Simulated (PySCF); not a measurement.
A mixed set of molecules. Computed with TDDFT B3LYP/def2-SVPD, vertical, gas phase, core orbitals frozen in the response (PySCF 2.14.0, density-fitted response routines). Geometries: PBE0-D3(BJ)/def2-SVP; one conformer of each isolated species. Triplets are in the Tamm–Dancoff approximation. Relativistic effects are left out although some hold elements past zinc.

**Question.** Rank by computed HOMO energy, highest first.
A. `C=CC/C(C)=C(/C)[O][GeH3]`
B. `C[C@H]1C[C@@]2(C[C@@H]2[O][GeH3])C1`
C. `CC[C@@H]1C=C[C@@H](OC)[GeH2]1`
D. `CC[C@@H]1C=C[C@H](OC)[GeH2]1`
E. `C[C@@H]1C[C@@H]([O][GeH3])C12CC2`
F. `C[C@@]1([O][GeH3])C[C@H]2C[C@@H]1C2`
G. `C=C(C/C=C\CC)[O][GeH3]`
H. `C=C(C/C=C/CC)[O][GeH3]`

**Answer.** A (-5.84 eV), H (-6.12 eV), G (-6.34 eV), D (-6.58 eV), B (-6.71 eV), C (-6.90 eV), E (-7.15 eV), F (-7.35 eV).

| SMILES | HOMO (eV) | first f ≥ 0.01 (nm) | LUMO (eV) | gap (eV) | T1 (eV) | S1 mainly |
| --- | --- | --- | --- | --- | --- | --- |
| C=CC/C(C)=C(/C)[O][GeH3] | -5.84 | 262 | -0.29 | 5.55 | 3.97 | H→L (83%) |
| C=C(C/C=C/CC)[O][GeH3] | -6.12 | 232 | -0.46 | 5.65 | 4.09 | H→L (98%) |
| C=C(C/C=C\CC)[O][GeH3] | -6.34 | 227 | -0.28 | 6.06 | 4.27 | H→L (95%) |
| CC[C@@H]1C=C[C@H](OC)[GeH2]1 | -6.58 | 223 | -0.07 | 6.51 | 4.34 | H→L (94%) |
| C[C@H]1C[C@@]2(C[C@@H]2[O][GeH3])C1 | -6.71 | 196 | -0.15 | 6.56 | 5.39 | H→L (96%) |
| CC[C@@H]1C=C[C@@H](OC)[GeH2]1 | -6.90 | 220 | -0.30 | 6.60 | 4.26 | H→L (78%) |
| C[C@@H]1C[C@@H]([O][GeH3])C12CC2 | -7.15 | 192 | -0.16 | 6.99 | 5.74 | H→L (94%) |
| C[C@@]1([O][GeH3])C[C@H]2C[C@@H]1C2 | -7.35 | 197 | -0.03 | 7.32 | 5.97 | H→L (73%) |

H and L stand for HOMO and LUMO.

Timing: 8 timed runs behind this (TDDFT B3LYP/def2-SVPD; inputs of 23 atoms) needed 5.4 to 19 min of wall time each (median 9.9 min), on one thread of various Arm Neoverse processors. The hosts were shared, so the times are rough.
